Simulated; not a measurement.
All-electron atom: Ac XX in [Xe] 4f14 5d2.

All-electron calculation, scalar-relativistic Kohn-Sham, LDA (Slater exchange, VWN5 correlation), spin-polarised, spherical densities, finite nucleus; open shells are filled with parallel spins first (spin-orbit coupling, left out, can overturn this in heavy ions); Fermi nuclear charge, rms radius 5.6697 fm. Program: a radial shooting solver on a logarithmic mesh with Libxc functionals.

Energy parts (eV):
part                       energy
total                  -695349.52
kinetic                 806572.50
electron-nucleus      -1722744.21
Hartree                 232150.28
exchange-correlation    -11328.09

Orbitals (lengths in bohr, moments of r in powers of bohr; <r^-3> diverges for s and p1/2):
| orbital | occ. | eigenvalue (eV) | <r^-3> | <r> |
|---|---|---|---|---|
| 1s up | 1 | -107318.4 | - | 0.01434 |
| 1s down | 1 | -107318.4 | - | 0.01434 |
| 2s up | 1 | -20147.97 | - | 0.06024 |
| 2s down | 1 | -20147.50 | - | 0.06024 |
| 2p up | 3 | -17002.74 | 41280 | 0.05563 |
| 2p down | 3 | -17002.33 | 41280 | 0.05563 |
| 3s up | 1 | -5322.373 | - | 0.1553 |
| 3s down | 1 | -5322.110 | - | 0.1553 |
| 3p up | 3 | -4440.872 | 9893 | 0.1587 |
| 3p down | 3 | -4440.596 | 9893 | 0.1587 |
| 3d up | 5 | -3634.120 | 1133 | 0.1441 |
| 3d down | 5 | -3633.741 | 1133 | 0.1441 |
| 4s up | 1 | -1613.824 | - | 0.3371 |
| 4s down | 1 | -1613.346 | - | 0.3371 |
| 4p up | 3 | -1324.212 | 2574 | 0.3613 |
| 4p down | 3 | -1323.723 | 2574 | 0.3612 |
| 4d up | 5 | -1018.941 | 267.7 | 0.3749 |
| 4d down | 5 | -1018.368 | 267.8 | 0.3747 |
| 4f up | 7 | -690.4831 | 59.24 | 0.3727 |
| 4f down | 7 | -689.8566 | 59.31 | 0.3723 |
| 5s up | 1 | -631.0423 | - | 0.6859 |
| 5s down | 1 | -628.6569 | - | 0.6849 |
| 5p up | 3 | -535.8447 | 678.6 | 0.7527 |
| 5p down | 3 | -533.1591 | 681.9 | 0.7519 |
| 5d up | 2 | -428.4016 | 65.46 | 0.8362 |
| 5d down | 0 | -425.5603 | 65.64 | 0.8359 |

The highest occupied level is 5d up at -428.40 eV. Summed over all electrons, <r^2> = 11.94 bohr^2, which gives a Langevin (diamagnetic) susceptibility term of -9.46 x 10^-6 cm^3/mol.

Timing: the calculation behind this took 0.23 s (wall time) on one thread (processor not recorded).
